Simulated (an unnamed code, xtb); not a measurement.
**Relative energy of two isomers of C7H7N**

Structure X is `N#CC1=CC[C@@H]2C[C@H]12`, a singlet and structure Y is `N#CC1C=CCC=C1`, a singlet. Both are isolated molecules in the gas phase, relaxed with B3LYP/def2-SVP; the shapes shown needn't be the lowest conformers.

X (Å):

```xyz
15

C    -0.3018   -3.0073    0.0396
C    -0.1611   -1.6902    0.5759
C     0.9756   -1.1710    1.0901
C     0.7828    0.2555    1.5433
C    -0.7104    0.5136    1.3338
C    -1.6988   -0.3383    2.0837
C    -1.3061   -0.7221    0.6731
N    -0.4360   -4.0704   -0.4100
H     1.9181   -1.7144    1.1830
H     1.4047    0.9425    0.9400
H     1.0994    0.3988    2.5926
H    -1.0270    1.5116    1.0216
H    -2.7005    0.0763    2.2273
H    -1.3459   -0.9715    2.9040
H    -2.0450   -0.6782   -0.1313
```

Y (Å):

```
atom    x (Å)    y (Å)    z (Å)
   C   0.8612   1.0366   2.3500
   C   0.1534   0.4653   1.1849
   C  -1.3035   0.1956   1.5162
   C  -1.8793  -0.9990   1.3536
   C  -1.1598  -2.2134   0.8393
   C   0.2813  -1.9490   0.5072
   C   0.8768  -0.7630   0.6623
   N   1.4165   1.4865   3.2622
   H   0.1964   1.2558   0.4075
   H  -1.8791   1.0425   1.9002
   H  -2.9388  -1.1163   1.6042
   H  -1.2296  -3.0329   1.5818
   H  -1.6838  -2.6116  -0.0520
   H   0.8646  -2.7886   0.1148
   H   1.9321  -0.6333   0.4067
```

Task: Which of the two would you expect CCSD(T)/def2-SVP + ΔMP2/def2-TZVPP electronic energies to favour?

Result: Structure Y; the calculation gives E(Y) − E(X) = −0.314 eV.

How the difference moves with the method:

```csv
level,geometry,E(Y) − E(X) (eV),departure from the last row (eV),"job, with rough time for the two"
B3LYP/def2-SVP,B3LYP/def2-SVP,−0.271,+0.043,"optimisation, 50 s"
HF/def2-SVP,B3LYP/def2-SVP,−0.448,−0.134,part of the CCSD(T) run
MP2/def2-SVP,B3LYP/def2-SVP,−0.084,+0.230,part of the CCSD(T) run
CCSD(T)/def2-SVP,B3LYP/def2-SVP,−0.253,+0.060,single point
CCSD(T)/def2-SVP + ΔMP2/def2-TZVPP,B3LYP/def2-SVP,−0.314,,"single point, 1.7 min"
```

As drawn, Y has 1 C=C in place of 2 C–C. Structure X has a 3-membered ring and a 5-membered ring, Y a 6-membered ring.

None of the levels shown reverses the order. The largest departure from CCSD(T)/def2-SVP + ΔMP2/def2-TZVPP is that of MP2/def2-SVP, 0.230 eV. Levels run at GFN2-xTB geometries aren't shown. The last row adds to CCSD(T) the change of the MP2 difference between the two basis sets, here −0.060 eV.

With thermal terms from frequencies at re-optimised GFN2-xTB minima (ideal gas, soft modes damped towards free rotors, one conformer each, 298.15 K, 1 atm): the zero-point term adds −0.032 eV; ΔH is −0.330 and ΔG −0.368 eV.

The correlated steps freeze 8 core orbitals. Mirror images aren't counted in ΔG. Run with the unnamed code, xtb 6.7.1; the last row on 4 threads of Arm Neoverse V1 on a shared host.
